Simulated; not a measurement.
Es XVI, 84 electrons, occupied as [Hg] 5f4.

Method: scalar-relativistic Kohn-Sham, r2SCAN, spin-polarised, spherical densities, finite nucleus; open shells are filled with parallel spins first (spin-orbit coupling, left out, can overturn this in heavy ions); meta-GGA in the generalised Kohn-Sham scheme; Fermi nuclear charge, rms radius 5.85 fm (estimated from 0.836 A^(1/3) + 0.57 fm); computed with a radial shooting solver on a logarithmic mesh with Libxc functionals.

Energy parts (eV):
part                       energy
total                  -917936.88
kinetic                1116000.16
electron-nucleus      -2332819.20
Hartree                 313278.23
exchange-correlation    -14396.07

Orbitals (lengths in bohr, moments of r in powers of bohr; r(max) is where P^2 peaks):
orbital,occ.,eigenvalue (eV),<r^2>,<r^4>,<r>,r(max)
1s down,1,-139427.3,0.0002114,1.313e-07,0.01220,0.007063
1s up,1,-139427.3,0.0002114,1.313e-07,0.01220,0.007063
2s down,1,-27105.92,0.003124,0.00001729,0.05114,0.04295
2s up,1,-27105.92,0.003124,0.00001729,0.05114,0.04295
2p up,3,-21942.84,0.002917,0.00001709,0.04873,0.03756
2p down,3,-21942.84,0.002917,0.00001709,0.04873,0.03756
3s up,1,-7234.117,0.02003,0.0006067,0.1321,0.1222
3s down,1,-7232.880,0.02002,0.0006066,0.1321,0.1222
3p up,3,-5820.725,0.02217,0.0007700,0.1381,0.1268
3p down,3,-5819.408,0.02217,0.0007699,0.1381,0.1268
3d up,5,-4726.898,0.01862,0.0006026,0.1263,0.1042
3d down,5,-4725.890,0.01861,0.0006024,0.1262,0.1042
4s up,1,-2139.068,0.09082,0.01175,0.2838,0.2711
4s down,1,-2138.537,0.09086,0.01176,0.2838,0.2711
4p up,3,-1676.907,0.1081,0.01694,0.3086,0.2931
4p down,3,-1676.587,0.1081,0.01694,0.3086,0.2932
4d up,5,-1257.897,0.1169,0.02085,0.3190,0.2956
4d down,5,-1257.462,0.1169,0.02082,0.3190,0.2957
4f up,7,-832.9224,0.1110,0.02132,0.3091,0.2535
4f down,7,-831.9199,0.1109,0.02124,0.3091,0.2537
5s up,1,-706.5826,0.3698,0.1892,0.5757,0.5530
5s down,1,-703.2954,0.3679,0.1875,0.5741,0.5516
5p up,3,-557.5101,0.4663,0.3038,0.6456,0.6158
5p down,3,-553.1572,0.4643,0.3018,0.6440,0.6141
5d up,5,-410.1968,0.5951,0.5088,0.7268,0.6802
5d down,5,-405.1590,0.5937,0.5082,0.7256,0.6785
6s up,1,-303.5697,1.338,2.407,1.099,1.076
6s down,1,-299.5530,1.350,2.453,1.104,1.078
5f up,4,-266.8950,0.8515,1.101,0.8640,0.7764
5f down,0,-261.4963,0.8540,1.113,0.8647,0.7747
6p up,0,-252.4053,1.714,3.950,1.243,1.219
6p down,0,-248.7667,1.724,3.993,1.247,1.223
7s up,0,-169.3912,3.847,19.38,1.866,1.903
7s down,0,-163.9381,3.763,18.76,1.841,1.886

The highest occupied level is 5f up at -266.89 eV. The electron density at the nucleus is 1.256e+07 e/bohr^3 (large components only). Summed over all electrons, <r^2> = 19.50 bohr^2, which gives a Langevin (diamagnetic) susceptibility term of -15.4 x 10^-6 cm^3/mol.

Run time: the run behind this needed 0.39 s of wall time on one thread (processor not recorded).
